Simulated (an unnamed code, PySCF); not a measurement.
Reaction 4 R1 + R2 → P1 + P2 + 2 P3 + P4, each structure at its B3LYP-D3(BJ)/def2-TZVP stationary point, reached from a drawn start (curvature not checked).
P1, CH4 (SMILES C) (charge 0, multiplicity 1, Z-matrix in Å and degrees):
```
C
H 1 1.0893
H 1 1.0893 2 109.47
H 1 1.0893 2 109.47 3 -120.00
H 1 1.0893 2 109.47 3 120.00
```
R1: H2 (SMILES [H][H]), charge 0, multiplicity 1.
P2, HCl (SMILES Cl) (charge 0, multiplicity 1, Z-matrix in Å and degrees):
```
Cl
H 1 1.2820
```
P3: HF (SMILES F), charge 0, multiplicity 1.
P4: SiH4 (SMILES [SiH4]), charge 0, multiplicity 1.
R2, CH3ClF2Si (SMILES C[Si](F)(F)Cl) (charge 0, multiplicity 1):
| atom | x (Å) | y (Å) | z (Å) |
|---|---|---|---|
| Si | 0.8066 | 0.1480 | 0.0622 |
| F | 1.1605 | 1.6818 | -0.1471 |
| F | 1.3919 | -0.2624 | 1.4800 |
| C | -1.0094 | -0.1201 | 0.0000 |
| Cl | 1.8055 | -0.9222 | -1.3586 |
| H | -1.2451 | -1.1728 | 0.1600 |
| H | -1.4059 | 0.1786 | -0.9710 |
| H | -1.5039 | 0.4692 | 0.7745 |

P less R. No zero-point or thermal terms.

Correlated levels freeze the cores.

Programs: the unnamed code with Gaussian orbitals; PySCF for the D3/D4 terms. No computed number here is a measurement.

| level | reaction energy (kcal/mol) |
|---|---|
| BLYP-D3(BJ)/def2-TZVPP | 75.82 |
| r2SCAN-D3(BJ)/def2-TZVPP | 81.09 |
| B97M-V/def2-TZVPP | 78.47 |
| B3LYP-D3(BJ)/def2-TZVPP | 74.88 |
| wB97M-V/def2-TZVPP | 77.31 |
| SCS-MP2/cc-pV(D+d)Z | 62.31 |
| SCS-MP2/cc-pV(T+d)Z | … |
| CCSD(T)/cc-pV(D+d)Z | … |
| CCSD(T)/cc-pV(T+d)Z | … |

Q: Some entries are withheld; supply them.

A: 
- SCS-MP2/cc-pV(T+d)Z, reaction energy (kcal/mol): 76.64
- CCSD(T)/cc-pV(D+d)Z, reaction energy (kcal/mol): 58.26
- CCSD(T)/cc-pV(T+d)Z, reaction energy (kcal/mol): 74.10
